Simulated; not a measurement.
The francium ion Fr+, 86 electrons, occupied as [Hg] 6p5.75 5f0.25 (fractional occupations, a model configuration).

Method: scalar-relativistic Kohn-Sham, PW91, spin-polarised, spherical densities, point nucleus; open shells are filled with parallel spins first (spin-orbit coupling, left out, can overturn this in heavy ions); computed with a radial shooting solver on a logarithmic mesh with Libxc functionals.

Energy parts (eV):
total: -660158.42
kinetic: 760715.44
electron-nucleus: -1658254.00
Hartree: 249074.35
exchange-correlation: -11694.22

Orbitals (lengths in bohr, moments of r in powers of bohr):
1s up: occ. 1; eigenvalue (eV) -101435.1; <r^4> 2.616e-07; <1/r> 111.6
1s down: occ. 1; eigenvalue (eV) -101435.1; <r^4> 2.616e-07; <1/r> 111.6
2s up: occ. 1; eigenvalue (eV) -18562.07; <r^4> 0.00003680; <1/r> 26.25
2s down: occ. 1; eigenvalue (eV) -18562.07; <r^4> 0.00003680; <1/r> 26.25
2p up: occ. 3; eigenvalue (eV) -15684.54; <r^4> 0.00003193; <1/r> 22.50
2p down: occ. 3; eigenvalue (eV) -15684.54; <r^4> 0.00003193; <1/r> 22.50
3s up: occ. 1; eigenvalue (eV) -4584.085; <r^4> 0.001307; <1/r> 9.709
3s down: occ. 1; eigenvalue (eV) -4584.081; <r^4> 0.001307; <1/r> 9.709
3p up: occ. 3; eigenvalue (eV) -3773.530; <r^4> 0.001506; <1/r> 8.639
3p down: occ. 3; eigenvalue (eV) -3773.525; <r^4> 0.001506; <1/r> 8.639
3d up: occ. 5; eigenvalue (eV) -3011.348; <r^4> 0.001158; <1/r> 8.065
3d down: occ. 5; eigenvalue (eV) -3011.344; <r^4> 0.001158; <1/r> 8.065
4s up: occ. 1; eigenvalue (eV) -1114.461; <r^4> 0.02740; <1/r> 4.211
4s down: occ. 1; eigenvalue (eV) -1114.455; <r^4> 0.02740; <1/r> 4.211
4p up: occ. 3; eigenvalue (eV) -849.2890; <r^4> 0.03737; <1/r> 3.747
4p down: occ. 3; eigenvalue (eV) -849.2820; <r^4> 0.03737; <1/r> 3.747
4d up: occ. 5; eigenvalue (eV) -562.6192; <r^4> 0.04836; <1/r> 3.380
4d down: occ. 5; eigenvalue (eV) -562.6115; <r^4> 0.04836; <1/r> 3.380
4f up: occ. 7; eigenvalue (eV) -251.4364; <r^4> 0.06421; <1/r> 3.019
4f down: occ. 7; eigenvalue (eV) -251.4279; <r^4> 0.06420; <1/r> 3.019
5s up: occ. 1; eigenvalue (eV) -229.0192; <r^4> 0.5580; <1/r> 1.842
5s down: occ. 1; eigenvalue (eV) -229.0006; <r^4> 0.5580; <1/r> 1.842
5p up: occ. 3; eigenvalue (eV) -150.7331; <r^4> 0.9427; <1/r> 1.589
5p down: occ. 3; eigenvalue (eV) -150.7145; <r^4> 0.9422; <1/r> 1.589
5d up: occ. 5; eigenvalue (eV) -64.7856; <r^4> 2.338; <1/r> 1.272
5d down: occ. 5; eigenvalue (eV) -64.7517; <r^4> 2.332; <1/r> 1.273
6s up: occ. 1; eigenvalue (eV) -35.5436; <r^4> 17.37; <1/r> 0.7409
6s down: occ. 1; eigenvalue (eV) -35.3961; <r^4> 17.33; <1/r> 0.7416
6p up: occ. 3; eigenvalue (eV) -19.0368; <r^4> 47.05; <1/r> 0.5764
6p down: occ. 2.75; eigenvalue (eV) -18.8650; <r^4> 47.07; <1/r> 0.5765
7s up: occ. 0; eigenvalue (eV) -7.0051; <r^4> 843.3; <1/r> 0.2712
7s down: occ. 0; eigenvalue (eV) -6.7614; <r^4> 721.1; <1/r> 0.2781
6d up: occ. 0; eigenvalue (eV) -5.2165; <r^4> 662.1; <1/r> 0.3129
6d down: occ. 0; eigenvalue (eV) -4.9923; <r^4> 519.7; <1/r> 0.3210
7p up: occ. 0; eigenvalue (eV) -4.3839; <r^4> 3054; <1/r> 0.1974
5f up: occ. 0.25; eigenvalue (eV) -1.8366; <r^4> 21600; <1/r> 0.1281

The highest occupied level is 5f up at -1.837 eV. The configuration is held as typed, so some empty levels lie below it. Summed over all electrons, <r^2> = 92.14 bohr^2, which gives a Langevin (diamagnetic) susceptibility term of -73 x 10^-6 cm^3/mol.

Run time: the run behind this needed 0.65 s (wall time) on one thread (processor not recorded).
